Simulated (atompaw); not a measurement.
How hard is this Ra PAW (atompaw) potential?

```json
{
  "Element": "Ra (Z = 88)",
  "Generator": "atompaw 4.2.0.5",
  "Type": "PAW",
  "Functional": "PBEsol",
  "Relativity": "scalar-relativistic",
  "Frozen core": "[Rn]",
  "Valence charge": "2",
  "Reference configuration": "6d0 7s2 7p0",
  "Partial waves": "7s (bound): rc 3.00 bohr; 7s channel at 2.55 Ry: rc 3.00 bohr; 7p (bound, empty): rc 3.00 bohr; 7p channel at 1.4 Ry: rc 3.00 bohr; 6d (bound, empty): rc 3.00 bohr; 6d channel at 0.85 Ry: rc 3.00 bohr",
  "Local potential": "bessel scheme, radius 2.00 bohr",
  "Core correction": "smooth core density matched at 2.80 bohr",
  "Augmentation charge": "sinc compensation charge, radius 2.40 bohr; PAW radius 3.00 bohr; waves and projectors: custom polynom2 7 10 vanderbiltortho"
}
```

The pseudo-atom Hamiltonian at the reference potential is diagonalised in spherical Bessel functions j_l(qr) that vanish at 20 bohr, with q² up to the cutoff. All-electron valence levels (Ry): 7s -0.2431, 7p -0.0727, 6d -0.0975.

Q: How do the lowest levels (Ry) of each channel move with the cutoff, and are there ghosts?

A:

| cutoff (Ry) | s #1 | s #2 | p #1 | p #2 | d #1 | d #2 | f #1 | f #2 | Σ f·Δε (mRy) |
| --- | --- | --- | --- | --- | --- | --- | --- | --- | --- |
| 8 | -2.6153 | -0.2424 | -1.2140 | -0.0713 | -0.0935 | 0.0516 | 0.0858 | 0.1882 | 1.3 |
| 10 | -2.6657 | -0.2425 | -1.2150 | -0.0721 | -0.0960 | 0.0511 | 0.0858 | 0.1880 | 1.2 |
| 12 | -2.6876 | -0.2427 | -1.2152 | -0.0722 | -0.0969 | 0.0510 | 0.0858 | 0.1880 | 0.8 |
| 15 | -2.6943 | -0.2429 | -1.2175 | -0.0723 | -0.0969 | 0.0510 | 0.0858 | 0.1879 | 0.4 |
| 18 | -2.6954 | -0.2429 | -1.2188 | -0.0724 | -0.0972 | 0.0509 | 0.0858 | 0.1879 | 0.3 |
| 400 | -2.6956 | -0.2431 | -1.2197 | -0.0726 | -0.0975 | 0.0508 | 0.0858 | 0.1879 | 0.0 |

Result: ghost states, extra bound levels that the all-electron valence spectrum of the same l lacks: s at -36.7 eV, p at -16.6 eV (a true bound ghost makes a file unfit for plane-wave use); 10 mRy is reached at 6 Ry and 1 mRy at 12 Ry.

Cost: the atompaw run behind this took 9.2 s of wall time on one thread (processor not recorded).
